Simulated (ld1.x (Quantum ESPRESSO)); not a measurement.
## Pa (Z = 91): RRKJ pseudisation with LDA (PZ), non-relativistic reference atom.

protactinium, norm-conserving RRKJ (Kleinman–Bylander form), made with ld1.x (Quantum ESPRESSO) 7.5 (LDA (PZ), non-relativistic). Core [Xe] 4f14 5d10, reference 5f2 6s2 6p6 6d1 7s2 7p0. Waves: 6s (bound): rc 1.60 bohr; 6p (bound): rc 2.20 bohr; 5f (bound): rc 1.05 bohr; 6d (bound): rc 3.40 bohr. Local part: the d channel. Core correction: Bessel-smoothed model core inside 1.05 bohr. rho0 = 0.02.

Occupied shells without a wave of their own: 7s. They enter only through the test configuration that unscreens the potential, and ld1.x also counts them in the model core charge.

All-electron outer shells of the reference configuration (LDA (PZ), non-relativistic, ld1.x):

| shell | level (eV) | outermost node (bohr) | outermost maximum (bohr) |
| --- | --- | --- | --- |
| 5p | -182.58 | 0.44 | 0.75 |
| 5d | -99.58 | 0.44 | 0.81 |
| 6s | -35.02 | 0.90 | 1.57 |
| 6p | -21.76 | 0.95 | 1.71 |
| 5f | -8.61 | 0.44 | 1.04 |
| 6d | -3.88 | 1.09 | 2.34 |
| 7s | -3.53 | 2.05 | 4.06 |
| 7p | -1.49 | 2.35 | 5.15 |

(1) Is a potential produced?

Results:

(1) No. ld1.x (Quantum ESPRESSO) 7.5 stopped with "compute_phi: phi has nodes before r_c": the RRKJ expansion in Bessel functions gave a pseudo-wave with a node inside its radius. Before that it printed "This function has    1 nodes for 0 < r <    2.202".

Cost: the calculation behind this lasted 0.16 s of wall time on one thread (processor not recorded).
